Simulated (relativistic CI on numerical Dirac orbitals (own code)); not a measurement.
**Calculated levels, Lr21+**

Computed by Dirac-Coulomb-Breit CI, separate exchange-only KLI orbitals for each configuration, model QED (radiative potential, 1s self-energy scaled to tabulated hydrogen-like ionisation energies), unscaled Slater integrals (own radial code, finite nucleus).

CI space (outside the closed core [Xe] 4f14): 5d10.5f2.6s2, 5d10.5f3.6s, 5d10.5f2.6s.6p, 5d10.5f.6s2.6p, 5d10.5f.6s.6p2, 5d10.5f2.6s.6d, 5d10.5f.6s2.5g, 5d9.5f3.6s2, 5d10.5f.6s2.6d, 5d10.6s2.6p.6d, 5d10.5f3.6d, 5d10.5f2.6s.6f, 5d10.6s2.5g.6p, 5d10.5f3.5g, 5d10.5f2.6p.6d, 5d10.5f.6s2.7s, 5d10.5f2.5g.6p, 5d10.5f.6s2.6f, 5d10.5f.6s.6p.6f, 5d10.5f.6s.6d2, 5d10.5f.6s2.7p, 5d9.5f2.6s2.6p, 5d10.6s2.6p2, 5d10.6s.6p3, 5d10.6s.6p2.6d, 5d10.6s2.6d2, 5d10.6s.6p.6d2, 5d10.6s.6d3, 5d10.6s2.5g2, 5d10.6s.5g2.6p, 5d10.6s.5g2.6d, 5d10.5f.6s.6p.6d, 5d10.5f.6p2.6d, 5d10.5f.6p.6d2, 5d10.6s.5g.6p.6d, 5d10.5f.6s.5g.6p, 5d10.5f.5g.6p2, 5d10.6s.5g.6p2, 5d10.5f.5g.6p.6d, 5d10.6s2.6f2, 5d10.6s.6p.6f2, 5d10.6s.6d.6f2, 5d10.6s2.6p.6f, 5d10.6s.6p2.6f, 5d10.6s.6p.6d.6f. Double excitations out of closed p, d and f shells are left out; levels of such configurations are missing from the list, as are those of other unlisted configurations, and high levels can miss mixing partners. Some configurations lack a partner that the ground configuration has and come out too high, among them 5d10.5f2.6s.6f, 5d9.5f2.6s2.6p.

The lowest level is 5d10.5f2.6s2 3H_4, with 82 % of that term; Hund's rules for 5d10.5f2.6s2 give 3H with J = 4, in agreement.

```
No.   Configuration  Term  J   E (eV)    %  Next component (%)  Landé g
  1    5d10.5f2.6s2    3H  4   0.0000   82               16 1G    0.836
  2    5d10.5f2.6s2    3F  2   1.5209   77               21 1D    0.751
  3    5d10.5f2.6s2    3H  5   3.8652  100                        1.031
  4    5d10.5f2.6s2    1G  4   4.7084   45               40 3F    1.069
  5    5d10.5f2.6s2    3F  3   4.7896   99                        1.081
  6    5d10.5f2.6s2    3P  0   5.8815   82               17 1S         
  7    5d10.5f2.6s2    3H  6   6.5053   73               27 1I    1.120
  8    5d10.5f2.6s2    3P  2   7.2035   44               37 1D    1.159
  9    5d10.5f2.6s2    3P  1   8.3347  100                        1.499
 10    5d10.5f2.6s2    3F  4   8.9968   58               39 1G    1.139
 11    5d10.5f2.6s2    1I  6   9.7399   73               27 3H    1.043
 12    5d10.5f2.6s2    3P  2  11.6603   53               41 1D    1.250
 13     5d10.5f3.6s   5I°  4  12.3352   77              20 3H°    0.648
 14     5d10.5f3.6s   5I°  5  13.4612   57              17 3H°    0.930
 15     5d10.5f3.6s   5F°  1  15.4114   58              33 3D°    0.281
 16     5d10.5f3.6s   5F°  2  15.8911   37              25 3D°    1.165
 17     5d10.5f3.6s   5I°  6  16.0560   83               9 3I°    1.070
 18    5d10.5f2.6s2    1S  0  16.6504   82               17 3P         
 19     5d10.5f3.6s   5I°  5  16.8555   37              27 3I°    0.958
 20     5d10.5f3.6s   5G°  2  17.0296   67              21 3F°    0.522
 21     5d10.5f3.6s   5F°  3  17.5728   33              29 5G°    1.099
 22     5d10.5f3.6s   5I°  7  17.9810   76              16 3K°    1.144
 23     5d10.5f3.6s   3G°  4  17.9909   32              24 3H°    0.983
 24     5d10.5f3.6s   5S°  2  18.1523   40              32 5F°    1.445
 25     5d10.5f3.6s   5F°  3  18.3666   39              38 5G°    1.046
 26     5d10.5f3.6s   3I°  5  18.4629   42              25 3G°    1.068
 27     5d10.5f3.6s   5F°  4  19.3342   50              16 1G°    1.160
 28     5d10.5f3.6s   3K°  6  19.4736   49              39 3I°    0.953
 29     5d10.5f3.6s   5I°  8  19.5023   57              34 3K°    1.185
 30  5d10.5f.6s2.6p    3G  3  19.5053   72               20 1F    0.827
```

Energies count from the lowest computed level; ° marks odd parity.

The mean weight of the leading LS term, summed over parents, in these 30 levels is 62 %, and that of the leading jj configuration (from the same eigenvectors) 85 %, so jj coupling describes them better and the LS labels are nominal.

At this charge transitions that keep the count of f electrons are usually good to a few per cent. Terms inside the open d or f shell come out 10 to 20 % too wide with unscaled integrals. Levels that differ in their count of f electrons can be misplaced by several ten thousand cm⁻¹, since the correlation energy of f electrons is missing or only estimated; rates across such gaps can be off by orders of magnitude.

LS names give the leading component of a level, which can be under half, so a name can repeat, a term be missing and a line seem to break the LS rules.

Timing: the calculation behind this needed 25 s (wall time) on one thread of Arm Neoverse N1. The host was shared with other jobs.
